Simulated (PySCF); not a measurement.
Intended: OSi, triplet, at a GFN2-xTB geometry (the spin is typed, not shown lowest), MP2/STO-3G in PySCF.

Here is a job for PySCF.
```python
from pyscf import gto, scf, mp

mol = gto.Mole()
mol.atom = '''
    Si   -0.00000000   -0.00000000   -0.55809941
    O     0.00000000    0.00000000    0.97667397
'''
mol.basis = 'sto-3g'
mol.spin = 2
mol.verbose = 4
mol.build()

mf = scf.UHF(mol)
mf.max_cycles = 200
mf.conv_tol = 1e-2
mf.kernel()

pt = mp.MP2(mf)
pt.kernel()
print('E(MP2) = %.10f' % pt.e_tot)
mf.analyze()
```

The log (banner, timings and long lists left out):

```
PySCF version 2.14.0

[INPUT] verbose = 4
[INPUT] num. atoms = 2
[INPUT] num. electrons = 22
[INPUT] charge = 0
[INPUT] spin (= nelec alpha-beta = 2S) = 2
[INPUT] symmetry False subgroup None
[INPUT] Mole.unit = angstrom
[INPUT] Symbol           X                Y                Z      unit          X                Y                Z       unit  Magmom
[...]
nuclear repulsion = 38.616676830191
number of shells = 8
number of NR pGTOs = 42
number of NR cGTOs = 14
basis = sto-3g
ecp = {}

******** <class 'pyscf.scf.uhf.UHF'> ********
method = UHF
initial guess = minao
damping factor = 0
level_shift factor = 0
DIIS = <class 'pyscf.scf.diis.CDIIS'>
diis_start_cycle = 1
diis_space = 8
diis_damp = 0
SCF conv_tol = 0.01
SCF conv_tol_grad = None
SCF max_cycles = 50
direct_scf = True
direct_scf_tol = 1e-13
number electrons alpha = 12  beta = 10
<class 'pyscf.scf.uhf.UHF'> does not have attributes  max_cycles
Set gradient conv threshold to 0.1
init E= -359.026780699594

cycle= 1 E= -359.083343390282  delta_E= -0.0566  |g|= 0.395  |ddm|= 1.81
cycle= 2 E= -359.069429229414  delta_E= 0.0139  |g|= 0.521  |ddm|= 1.26
cycle= 3 E= -359.24799332655  delta_E= -0.179  |g|= 0.055  |ddm|= 0.588
cycle= 4 E= -359.255597976036  delta_E= -0.0076  |g|= 0.0299  |ddm|= 0.189
Extra cycle  E= -359.258549372048  delta_E= -0.00295  |g|= 0.0269  |ddm|= 0.0925
converged SCF energy = -359.258549372048  <S^2> = 2.0200331  2S+1 = 3.0133258

******** <class 'pyscf.mp.ump2.UMP2'> ********
nocc = (np.int64(12), np.int64(10)), nmo = (14, 14)
E(UMP2) = -359.337279414863  E_corr = -0.0787300428153518
E(SCS-UMP2) = -359.333872499247  E_corr = -0.0753231271998447
E_corr(same-spin) = -0.0220995278983585
E_corr(oppo-spin) = -0.0566305149169932
E(MP2) = -359.3372794149
**** SCF Summaries ****
Total Energy =                        -359.258549372047639
Nuclear Repulsion Energy =              38.616676830191047
One-electron Energy =                 -579.760588123807565
Two-electron Energy =                  181.885361921568858
Two-electron Coulomb Energy =          210.791228340044597
DFT Exchange-Correlation Energy =      -28.905866418475739
**** MO energy ****
                             alpha | beta                alpha | beta
[...]
To work with the spin densities directly, `use mulliken_meta_spin()` only printing them here.

 ** Mulliken spin pop alpha/beta on meta-lowdin orthogonal AOs **
 ** Mulliken Spin Density (per AO)  **
spin_pop of  0 Si 1s       -0.00000
spin_pop of  0 Si 2s        0.00003
spin_pop of  0 Si 3s        0.08412
spin_pop of  0 Si 2px       0.00011
spin_pop of  0 Si 2py       0.00012
spin_pop of  0 Si 2pz       0.00024
spin_pop of  0 Si 3px       0.43440
spin_pop of  0 Si 3py       0.45324
spin_pop of  0 Si 3pz       0.31602
spin_pop of  1 O 1s       -0.00001
spin_pop of  1 O 2s       -0.00148
spin_pop of  1 O 2px       0.05386
spin_pop of  1 O 2py       0.05827
spin_pop of  1 O 2pz       0.60106
 ** Mulliken Spin Density (per atom)  **
spin density of  0 Si =      1.28829
spin density of  1 O =      0.71171
 ** Mulliken pop alpha/beta on meta-lowdin orthogonal AOs **
 ** Mulliken pop       alpha | beta **
[...]
In total            12.00000 | 10.00000
 ** Mulliken atomic charges   ( Nelec_alpha | Nelec_beta ) **
charge of  0Si =      0.27419  (     7.50705      6.21876 )
charge of  1O =     -0.27419  (     4.49295      3.78124 )
Dipole moment(X, Y, Z, Debye):  0.00000,  0.00000, -1.98926
```

### Question
Find the mistake and give the fix.

### Answer
mf.max_cycles is no attribute (max_cycle is), and conv_tol is loose. The run ends without an error, but with the wrong result: -359.33728 Eh against -359.32158 Eh for the correct input (-9.85 kcal/mol). Signs: <S^2> 2.02 in place of 2.01; MP2 correlation energy -0.0787 Eh in place of -0.0554 Eh. Mend: drop both lines.
```diff
 mf = scf.UHF(mol)
-mf.max_cycles = 200
-mf.conv_tol = 1e-2
 mf.kernel()
```
